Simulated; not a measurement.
Excited configurations of the polonium ion Po3+: one electron is placed in a higher orbital outside [Hg]. The ground configuration is [Hg] 6p1. Method: Dirac Kohn-Sham, LDA (Slater exchange, Perdew-Wang correlation), spin-unpolarised, spherical densities, point nucleus; open shells are shared between the two j in proportion to 2j + 1; computed with a radial shooting solver on a logarithmic mesh with Libxc functionals. Excitation = E - E(ground); binding = E(ion) - E, where the ion is the core of charge +4; n* = 4/sqrt(2 binding) in atomic units, and the quantum defect is n - n*. Eigenvalue and <r> are those of j = l + 1/2.

outer orbital  excitation (eV)  binding (eV)     n*  quantum defect  eigenvalue (eV)  <r> (bohr)
5f                      18.427        16.869  3.592           1.408          -13.298       3.078
6d                      14.241        21.055  3.215           2.785          -17.810       3.357
6f                      24.442        10.854  4.478           1.522           -9.311       6.089
7s                      14.113        21.184  3.206           3.794          -18.780       3.993
7p                      18.179        17.117  3.566           3.434          -14.795       4.807
7d                      23.143        12.153  4.232           2.768          -10.634       6.251
7f                      27.890         7.406  5.422           1.578           -6.498       9.714

The Delta-SCF ionisation energy is 35.296 eV (NIST Atomic Spectra Database: 36 eV, theoretical). Self-interaction in the functional shifts the binding energies and quantum defects, so they are the method's values and not measured ones. Spin polarisation and multiplet splitting are left out, so open shells lie too high by an amount that depends on their filling. Sharing an open shell by 2j + 1 raises it above the true ground level by a part of the spin-orbit splitting, which enters the differences from NIST.

Beside tabulated values, note that spin-unpolarised runs miss the spin-polarisation part of the exchange energy of open shells.

Time and hardware: 9 timed runs behind this needed 0.18 to 0.22 s of wall time each (median 0.21 s), on one thread (processor not recorded).
